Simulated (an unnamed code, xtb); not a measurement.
PBE against PBE0 for GaCl(OH)2, multiplicity 1. Each level is taken at its own relaxed geometries (xtb for GFN2-xTB; the unnamed code for the rest; where no basis is named, def2-TZVP; correlated levels with the program's default frozen cores; DFT functionals carry a dispersion term only where D3 is named).

The structure compared is the lowest at PBE0 among those that both levels reach and that pass the checks made (modes over 15 cm⁻¹, clear bonding, no singlet with degenerate open orbitals and, where defined, T1 under 0.022 for singlets or 0.03 for open shells and <S²> within 0.1 of the pure value). Its geometry at PBE:

```xyz
6

Ga     0.0543     0.0000    -0.0004
Cl     2.2117     0.0000    -0.0184
O     -0.8674     1.5315     0.0072
H     -0.2655     2.2956     0.0022
O     -0.8674    -1.5315     0.0072
H     -0.2655    -2.2956     0.0022
```
Charge 0, spin multiplicity 1.

```tsv
quantity	GFN2-xTB	PBE	PBE0	MP2
[OH][Ga]([OH])[Cl] (Cs) above [OH][Ga]([OH])[Cl] (C2v) [another conformation, H–O–Ga–O torsions 0/180° against 180°] (kcal/mol)	-2.2	0.2	?	0.0
mean Cl–Ga bond (Å)	2.093	2.158	?	2.136
mean O–Ga bond (Å)	1.734	1.787	?	1.766
mean O–H bond (Å)	0.958	0.973	?	0.966
highest mode (cm⁻¹)	3596	3726	?	3840
harmonic zero-point energy (kcal/mol)	15.56	17.32	?	17.85
```

Q: Estimate the withheld PBE0 values from the levels shown.

A: 
- [OH][Ga]([OH])[Cl] (Cs) above [OH][Ga]([OH])[Cl] (C2v) [another conformation, H–O–Ga–O torsions 0/180° against 180°] (kcal/mol), PBE0: 0.1
- mean Cl–Ga bond (Å), PBE0: 2.138
- mean O–Ga bond (Å), PBE0: 1.765
- mean O–H bond (Å), PBE0: 0.960
- highest mode (cm⁻¹), PBE0: 3900
- harmonic zero-point energy (kcal/mol), PBE0: 18.02

PBE − PBE0: [OH][Ga]([OH])[Cl] (Cs) above [OH][Ga]([OH])[Cl] (C2v) [another conformation, H–O–Ga–O torsions 0/180° against 180°] (kcal/mol) +0.1; mean Cl–Ga bond (Å) +0.020; mean O–Ga bond (Å) +0.023; mean O–H bond (Å) +0.012; highest mode (cm⁻¹) -173; harmonic zero-point energy (kcal/mol) -0.70.

Energy differences are electronic, without zero-point terms. The ab initio and DFT runs are restricted. MP2 started from a stationary point reached with PBE0/def2-TZVP. Only some starts were tried; other isomers or loose complexes may lie lower. Modes are matched by rank, not by symmetry. 

PBE0 is itself an approximate functional, so these are differences between two approximations. Differences are taken before rounding.
Bonds are judged by distance (1.2 times the sum of covalent radii, 1.32 for bridging hydrogen, 1.5 where pieces are held stiffly; atoms across a flat four-ring of two O, N, S or halogen bridges, and doubly bridged s-block atoms, are not joined).
